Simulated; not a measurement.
Reaction (ligand exchange at a B–C bond): `BC1O[AsH][SiH2]1` + `[OH][Ga]([Cl])[O][SiH3]` → `B[O][Ga]([Cl])[O][SiH3]` + `C1O[AsH][SiH2]1`

Computed with an electronic-structure code on PBE0-D4/def2-TZVP structures; ΔE is electronic, products minus reactants. CBS: MP2 limit from def2 TZ/QZ plus the TZ coupled-cluster correction, frozen cores. Functionals use def2-TZVPP. For As, Ga outer-core shells are correlated without core-valence functions, which leaves a few kJ/mol of doubt a bond. Scalar relativity is left out up to krypton. Each species was taken in one conformer, which may not be the lowest.

Question: Is it downhill or uphill in electronic energy at CCSD(T)/CBS, and by how much? (An estimate is asked.)

Answer: The calculation gave: Downhill: ΔE = -1.12 eV.

Question: What do these levels give: PBE0-D4, r2SCAN, MP2/def2-TZVPP, SCS-MP2/def2-TZVPP, MP2/def2-QZVPP, CCSD/CBS(def2)? (Best estimate.)

Answer: Computed: PBE0-D4 -1.02, r2SCAN -1.04, MP2/def2-TZVPP -1.13, SCS-MP2/def2-TZVPP -1.22, MP2/def2-QZVPP -1.12, CCSD/CBS(def2) -1.17 eV.

Largest T1 diagnostic among the species: 0.014.

In def2-TZVPP, CCSD(T) changes the Hartree–Fock value by +0.30 eV (the triples alone add +0.05 eV) and MP2 changes it by +0.33 eV. From PBE to PBE0 (25 % exact exchange), in def2-TZVPP and without D4, ΔE moves by −0.07 eV.

Wall times of runs on species here (9 to 11 atoms): PBE0-D4/def2-TZVPP single point (4 runs), 2.5 to 6.5 s each on 2 to 4 threads, plus one NVIDIA H100 GPU for one of the runs; PBE0-D4/def2-TZVP vibrational analysis, 86 s on one NVIDIA H100 GPU, with 2 threads. They ran on various AMD EPYC, Arm Neoverse and Intel Xeon processors. The hosts and some GPUs were shared, and the program was a development build.
